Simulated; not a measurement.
Tuning the range parameter of LC-ωPBE so that −HOMO meets the ionisation energy; basis def2-SVP. System: In(H2S)Me3 (C₃H₁₁InS). Total charge 0; singlet. Geometry: r2SCAN-D4/def2-SVP. The ionised state is a doublet.

Geometry of the singlet:

```csv
atom,x (Å),y (Å),z (Å)
In1,0.4254,0.1210,-0.0836
S2,-2.5043,0.0931,0.1253
H3,-2.6086,-1.1619,-0.3660
H4,-2.4933,-0.3517,1.4018
C5,0.6660,1.9186,1.1342
H6,1.7301,2.2048,1.1809
H7,0.3182,1.7591,2.1678
H8,0.1116,2.7668,0.7014
C9,0.4334,0.2541,-2.2644
H10,1.4688,0.3401,-2.6350
H11,-0.1182,1.1437,-2.6091
H12,-0.0131,-0.6407,-2.7279
C13,0.6105,-1.8449,0.8655
H14,0.0975,-2.6277,0.2834
H15,0.2032,-1.8426,1.8897
H16,1.6728,-2.1319,0.9360
```

In the def2 sets In takes a core potential; there is no spin–orbit coupling.

| ω (1/bohr) | HOMO (eV) | LUMO (eV) | vertical IE (eV) | HOMO + IE (eV) |
| --- | --- | --- | --- | --- |
| 0.1 | -6.88 | 0.64 | 8.27 | 1.39 |
| 0.15 | -7.49 | 1.21 | 8.37 | 0.88 |
| 0.2 | -8.00 | 1.68 | 8.49 | 0.49 |
| 0.3 | -8.79 | 2.18 | 8.72 | -0.07 |

Where does the tuning condition hold?

Near ω = 0.29 bohr⁻¹, by linear interpolation.

Timing: 8 timed runs behind this (inputs of 16 atoms) took 2.5 to 17 s of wall time each (median 6.7 s), on 2 threads of AMD EPYC 7R13. Launch command: `dft run in.yaml --threads 2 --pin off --events-out ev --progress --plain --max-ram 32768MiB --backend cpu`. The hosts were shared with other jobs. The program was a development build.
